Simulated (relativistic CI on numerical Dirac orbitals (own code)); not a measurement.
Th74+: sensitivity of the levels to the model

Base calculation: Dirac-Coulomb-Breit CI, KLI orbitals optimised for each configuration, model QED, unscaled Slater integrals.

CI space (outside the closed core [Ne]): 3s2.3p4, 3s2.3p3.3d, 3s.3p5, 3p6, 3s.3p4.3d, 3s.3p3.3d2, 3p5.3d, 3s2.3p2.3d.4p, 3s2.3p3.4s, 3s.3p3.3d.4s, 3p5.4s, 3s2.3p3.4p, 3p5.4p, 3s2.3p3.4d, 3s2.3p3.4f, 3s.3p4.4s, 3p4.3d.4p, 3s.3p4.4p, 3s.3p4.4d, 3s.3p4.4f, 3s2.3p3.5s, 3s2.3p2.4s.4p, 3s2.3p3.5p, 3s2.3p3.5d, 3s2.3p3.5f, 3s2.3p3.5g, 3s.3p3.4s2, 3s.3p4.5s, 3s2.3p2.3d2, 3s2.3p.3d3, 3s.3p2.3d3, 3s2.3p.3d2.4s, 3s2.3p.3d2.4p, 3s2.3p.3d2.4d, 3p4.3d2, 3p3.3d3, 3p3.3d2.4s, 3p3.3d2.4p, 3p3.3d2.4d, 3s2.3p2.3d.4s, 3s.3p2.3d2.4s, 3s2.3p.3d.4s2, 3s2.3p.3d.4s.4p, 3s2.3p.3d.4s.4d, 3p4.3d.4s, 3p3.3d.4s2, 3p3.3d.4s.4p, 3p3.3d.4s.4d, 3s2.3p2.4s2, 3s.3p2.3d.4s2, 3s2.3p.4s2.4p, 3s2.3p.4s2.4d, 3s2.3p2.4p2, 3s2.3p.3d.4p2, 3s.3p2.3d.4p2, 3s2.3p.4s.4p2, 3s2.3p.4p3, 3s2.3p.4p2.4d, 3s.3p3.4s.4p, 3s.3p2.3d.4s.4p, 3s.3p2.4s2.4p, 3s.3p2.4s.4p2, 3s.3p2.4s.4p.4d. Double excitations out of closed p, d and f shells are left out; levels of such configurations are missing from the list, as are those of other unlisted configurations, and high levels can miss mixing partners. These lack a partner that the ground configuration has and come out too high: 3s2.3p3.4f, 3s.3p4.4p, 3s.3p4.4d, 3s.3p4.4f, 3s2.3p3.5s.

Variants: (1) Breit term removed. Shifts of the energy above 3s2.3p4 3P_2, in eV, for the lowest level and the first level of each name with at least 55 % of one term (blank where a level changes its place among those of its configuration and J or its character, or is not in the variant):

```tsv
Level	Base	Δ(1)
3s2.3p4 3P_2	0.00	0.00
3s2.3p4 1S_0	25.91	-1.10
3s2.3p3.3d 3P°_0	314.69	+0.49
3s2.3p2.3d2 3P_0	652.80	+1.78
3s2.3p4 3P_1	914.44	+8.50
3s2.3p4 1D_2	925.98	+9.48
3s.3p5 3P°_2	1167.89	+2.31
3s2.3p3.3d 3G°_5	1420.96	+18.48
3s2.3p3.3d 1S°_0	1426.83	+15.31
3s.3p4.3d 3P_0	1502.72	+4.66
```

At this charge energies of transitions that change n are usually good to better than 1 %, and those within a shell (Δn = 0) to a few per cent.

Ionisation energy from the two ground configurations alone: base 9536.36 eV; Breit term removed 9547.93 eV. The NIST ASD value (theoretical) is 9540 eV.

LS names give the leading component of a level, which can be under half, so a name can repeat, a term be missing and a line seem to break the LS rules.

Timing: of two timed runs behind this, the shorter needed 12 s of wall time and the longer 15 s, on one thread of Arm Neoverse V1. The hosts were shared, so the times are rough.
